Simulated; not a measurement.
Consider the formal exchange of groups at the Al–B bond: `[AlH2][B]([SiH3])[SiH3]` + `S[SiH]1C[SiH2]1` → `[AlH2][C@H]1[SiH2][Si@@H]1S` + `[SiH3]B[SiH3]`.

Isolated molecules relaxed with PBE0-D4/def2-TZVP; ΔE leaves out vibrations. CCSD(T)/CBS adds triple-zeta CCSD(T) − MP2 to the extrapolated MP2 energy (def2 sets, frozen cores). Functionals use def2-TZVPP. One conformer a species, not always the lowest.

```tsv
species	PBE0 energy (Eh)
`[AlH2][B]([SiH3])[SiH3]`	-850.62484
`S[SiH]1C[SiH2]1`	-1018.49885
`[AlH2][C@H]1[SiH2][Si@@H]1S`	-1261.41740
`[SiH3]B[SiH3]`	-607.71887
```

**Question.** Work out ΔE.

**Answer.** ΔE = (-1261.41740) + (-607.71887) − (-850.62484) − (-1018.49885) = -0.01258 Eh = -33.0 kJ/mol. CCSD(T)/CBS gives -44.0 kJ/mol.

Largest T1 diagnostic among the species: 0.015.

From PBE to PBE0 (25 % exact exchange), in def2-TZVPP and without D4, ΔE moves by −4.6 kJ/mol.

Wall-clock times of runs on species here: CCSD(T)/def2-TZVPP single point (4 runs), 47 s to 4.6 min each. They ran on 2 to 4 threads of various AMD EPYC, Arm Neoverse and Intel Xeon processors. Shared hosts; development build.
